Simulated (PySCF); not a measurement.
Geometry:
| atom | x (Å) | y (Å) | z (Å) |
| --- | --- | --- | --- |
| Cu1 | 0.027 | -0.041 | -2.547 |
| C2 | 0.016 | -0.020 | -0.685 |
| N3 | -0.813 | 0.655 | 0.146 |
| C4 | -0.529 | 0.438 | 1.477 |
| C5 | 0.527 | -0.416 | 1.498 |
| N6 | 0.831 | -0.672 | 0.178 |
| H7 | -1.549 | 1.254 | -0.203 |
| H8 | -1.089 | 0.895 | 2.287 |
| H9 | 1.074 | -0.850 | 2.329 |
| H10 | 1.575 | -1.278 | -0.142 |
| F11 | 0.029 | -0.050 | -4.306 |

Calculated, not measured (PySCF): σ from GIAO-B3LYP/pcSseg-1 (pcSseg-2 on Cu), geometry from PBE0-D3(BJ)/def2-SVP. Averaged over atoms made equivalent by symmetry, fast rotation or ring inversion, relativity neglected, single conformer, in vacuum.

Scale: ¹³C and ¹H vs TMS; ¹⁵N against NH3; ¹⁹F against CFCl3 (reference shieldings calculated alike).

```csv
atoms,nucleus,count,δ (ppm)
H8/H9,¹H,2,6.83
H7/H10,¹H,2,8.45
C4/C5,¹³C,2,?
N3/N6,¹⁵N,2,?
C2,¹³C,1,186.3
F11,¹⁹F,1,-261.7
```

Fill in the missing shifts.

Answers


- C4/C5: 120.4 ppm, carbon bonded to C, N, H
- N3/N6: 205.4 ppm, nitrogen bonded to 2 C, H

The OH or NH signal is concentration- and solvent-dependent in practice; the value given is the gas-phase one. Shifts are as computed, not scaled to solution data. Of 1211 compounds with measured shifts, 218 miss one by over three times the rms of a fit or turn the order of signals round; such compounds aren't used in these exercises. Unscaled 19F shifts against computed CFCl3 carry errors that often reach 10 to 50 ppm. Experimental scales use liquid or dissolved standards, which lie at an offset from isolated NH3 (liquid NH3: subtract about 20 ppm). Unscaled 15N shifts of sp2 nitrogen come out 20 to 40 ppm too high even then.

The B3LYP/pcSseg-1 Cu:pcSseg-2 NMR shielding run behind this (11 atoms in its input) took 56 s of wall time on one thread of Intel Xeon at 2.5 GHz, with a peak memory of 1 GiB. The host was shared, so the time is rough.
